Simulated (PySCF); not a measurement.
Compound: C7H9N.
SMILES: `CC=C=C[C@H](C)C#N`

Computed with TDDFT PBE0/def2-SVPD, vertical, gas phase, core orbitals frozen in the response in PySCF 2.14.0, density-fitted response routines. Isolated species at its GFN2-xTB geometry (one conformer only). Torsions of this conformer, `[CH3:1][CH:2]=[C:3]=[CH:4][C@H:5]([CH3:6])[C:7]#[N:8]`: C3–C4–C5–C6 -130°.

```csv
state,E (eV),E (kJ/mol),λ (nm),f,"main configurations (H = HOMO, L = LUMO)"
S1,5.74,554,215.8,0.0031,H→L (84%)
S2,6.14,593,201.8,0.0015,"H-1→L+1 (73%), H-1→L (11%)"
S3,6.83,659,181.6,0.016,"H-1→L (44%), H→L+1 (38%)"
S4,7.02,677,176.7,0.162,"H→L+2 (33%), H→L+1 (17%), H-1→L (17%)"
S5,7.28,703,170.3,0.041,"H-1→L+2 (44%), H→L+2 (28%), H→L+1 (10%)"
S6,7.43,717,166.9,0.644,"H→L+3 (20%), H-1→L+2 (19%), H→L+1 (18%)"
```

Triplets (Tamm–Dancoff): T1 4.54 eV, H→L+1 (42%), H-1→L (36%), H→L+2 (8%); T2 4.77 eV, H-1→L (44%), H→L+1 (29%).

The lowest singlet comes at 216 nm (554 kJ/mol) in the ultraviolet; it is very weak; its leading configuration is HOMO→LUMO (84%). The most intense listed level is S6 at 7.43 eV (167 nm, f = 0.644), 1.68 eV above S1. It is the last of those listed, so stronger ones may follow. Löwdin shares by element: HOMO carbon 81% or more (atoms not listed hold the other 19%); LUMO carbon 55% or more, nitrogen 9% (atoms not listed hold the other 37%). Of the 6 states listed, 4 reach f = 0.01 and none stays under 0.0005. The oscillator strengths of these states sum to 0.868; summed over the whole spectrum of an exact calculation they would give the number of electrons, 58 (Thomas–Reiche–Kuhn). Orbital energies (eV): HOMO-3 -9.52, HOMO-2 -9.36, HOMO-1 -7.85, HOMO -7.67, LUMO -0.23, LUMO+1 0.02, LUMO+2 0.54. The window holds the lowest 6 singlets.

The TDDFT PBE0/def2-SVPD run behind this (17 atoms in its input) needed 2 min of wall time on one thread (processor not recorded).
